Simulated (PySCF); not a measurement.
**Correlation energy of Xe²⁺ (xenon, charge +2)**

[Kr] 4d10 5s1 5p5, high-spin 3P determinant (an excited configuration). Computed with PySCF 2.14 in x2c-QZVPPall (13s9p7d4f1g, 112 functions), with the spin-free X2C one-electron Hamiltonian (Gaussian nucleus). Frozen: [Kr] 4d10; 6 electrons correlated.

```json
{"level": "CCSD", "correlation energy (mhartree)": "-187.82"}
{"level": "(T)", "correlation energy (mhartree)": "-16.59"}
{"level": "CCSD(T)", "correlation energy (mhartree)": "-204.41"}
```

Diagnostics: T1 = 0.015, D1 = 0.0252, largest double amplitude 0.204.

Problem. Is a single reference adequate?

Solution. Not fully. A double-excitation amplitude exceeds 0.15, a sign of near-degeneracy.
